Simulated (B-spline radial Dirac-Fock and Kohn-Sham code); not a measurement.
# Magnetic form factor of the 4f shell of Ra³⁵⁺

System: radium as Ra³⁵⁺, configuration [Kr] 4d10 4f7.

Model: Dirac-Fock densities. Program: a B-spline atomic structure program. ⟨j_K⟩ is the integral of the 4f radial density with the spherical Bessel function j_K(4πsr), s = sin θ/λ.

Hund's rules give S = 7/2, L = 0, J = 7/2 for 4f7, so g = 2.000, and the dipole approximation is F = ⟨j0⟩ + C₂⟨j2⟩ with C₂ = (2 − g)/g = 0.000.

```csv
s (Å⁻¹),⟨j0⟩,⟨j2⟩,⟨j4⟩,⟨j6⟩,F (dipole)
0,1.0000,0.0000,0.0000,0.0000,1.0000
0.1,0.9903,0.0039,0.0000,0.0000,0.9903
0.12,0.9860,0.0056,0.0000,0.0000,0.9860
0.14,0.9810,0.0076,0.0000,0.0000,0.9810
0.18,0.9688,0.0124,0.0001,0.0000,0.9688
0.21,0.9578,0.0167,0.0001,0.0000,0.9578
0.26,0.9360,0.0252,0.0003,0.0000,0.9360
0.31,0.9102,0.0352,0.0005,0.0000,0.9102
0.38,0.8681,0.0512,0.0011,0.0000,0.8681
0.45,0.8200,0.0691,0.0021,0.0000,0.8200
0.55,0.7430,0.0966,0.0045,0.0001,0.7430
0.66,0.6511,0.1274,0.0085,0.0004,0.6511
0.8,0.5303,0.1641,0.0163,0.0010,0.5303
0.97,0.3893,0.1997,0.0295,0.0027,0.3893
1.18,0.2387,0.2247,0.0499,0.0068,0.2387
1.42,0.1101,0.2267,0.0748,0.0145,0.1101
```

Radial moments of the shell: ⟨r²⟩ = 0.1326, ⟨r⁴⟩ = 0.02857, ⟨r⁶⟩ = 0.009145 in powers of bohr.

Values without a named source are computed, but for edge energies of neutral atoms, which are taken from tables.
